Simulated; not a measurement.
All-electron atom: Zn3+ in [Ne] 3s1 3p6 3d9 4f1 (not the ground configuration). Method: scalar-relativistic Kohn-Sham, PBE, spin-polarised, spherical densities, point nucleus; open shells are filled with parallel spins first; computed with a radial shooting solver on a logarithmic mesh with Libxc functionals.

Normalised radial functions P(r) = r R(r), r in bohr:

| r | 2p down | 3s up | 3d down |
|---|---|---|---|
| 0.007019 | 0.0381 | 0.2322 | 0.0001 |
| 0.01081 | 0.0836 | 0.3124 | 0.0004 |
| 0.01652 | 0.1762 | 0.3880 | 0.0013 |
| 0.02545 | 0.3615 | 0.4223 | 0.0044 |
| 0.0392 | 0.6950 | 0.3426 | 0.0141 |
| 0.0599 | 1.1983 | 0.0773 | 0.0413 |
| 0.09226 | 1.8025 | -0.3693 | 0.1133 |
| 0.1421 | 2.1806 | -0.7220 | 0.2743 |
| 0.2172 | 1.9286 | -0.4850 | 0.5529 |
| 0.3345 | 1.0775 | 0.4835 | 0.9030 |
| 0.5152 | 0.3103 | 1.3167 | 1.1146 |
| 0.7873 | 0.0361 | 1.1243 | 0.9937 |
| 1.213 | 0.0010 | 0.4213 | 0.6123 |
| 1.868 | 0.0000 | 0.0596 | 0.2330 |
| 2.854 | 0.0000 | 0.0023 | 0.0443 |
| 4.397 | 0.0000 | 0.0000 | 0.0025 |
| 6.773 | 0.0000 | 0.0000 | 0.0000 |
| 10.35 | 0.0000 | 0.0000 | 0.0000 |

2p down: eigenvalue -1066.5 eV, 0 radial nodes, <r> = 0.198 bohr, 90 % of the charge inside 0.324 bohr. 3s up: eigenvalue -190.36 eV, 2 radial nodes at r = 0.0652, 0.277 bohr, <r> = 0.670 bohr, 90 % of the charge inside 1.00 bohr. 3d down: eigenvalue -65.861 eV, 0 radial nodes, <r> = 0.776 bohr, 90 % of the charge inside 1.30 bohr.

Run time: the calculation behind this needed 0.15 s of wall time on one thread of Arm Neoverse V2. The host was shared with other jobs, which can slow a run.
